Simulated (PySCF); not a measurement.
How methods differ on the fine-structure interval of Db⁷⁰⁺

Db⁷⁰⁺ [Ar] 3d10 4s2 4p5 [4p1/2^2 4p3/2^3, M_J = 3/2] → Db⁷⁰⁺ [Ar] 3d10 4s2 4p5 [4p1/2^1 4p3/2^4, M_J = 1/2], as a difference of total energies. All numbers are calculated (PySCF 2.14, the two-component X2C-1e Hamiltonian, in an uncontracted even-tempered set (15 s from 14 bohr⁻², ratio 2.8; 14 p from 19 bohr⁻², ratio 2.8; 9 d from 33 bohr⁻², ratio 2.8; 4 f from 79 bohr⁻², ratio 3)). Correlated levels: [Ne] frozen; the 74 highest virtual spinors dropped. "Screened" scales the spin-orbit matrix elements by Boettger's factors to mimic the two-electron term; Breit and QED terms are absent.

```csv
method,fine-structure interval (cm⁻¹)
GHF (screened spin-orbit),5108600
GMP2 (screened spin-orbit),5106000
GHF (bare spin-orbit),5239000
```
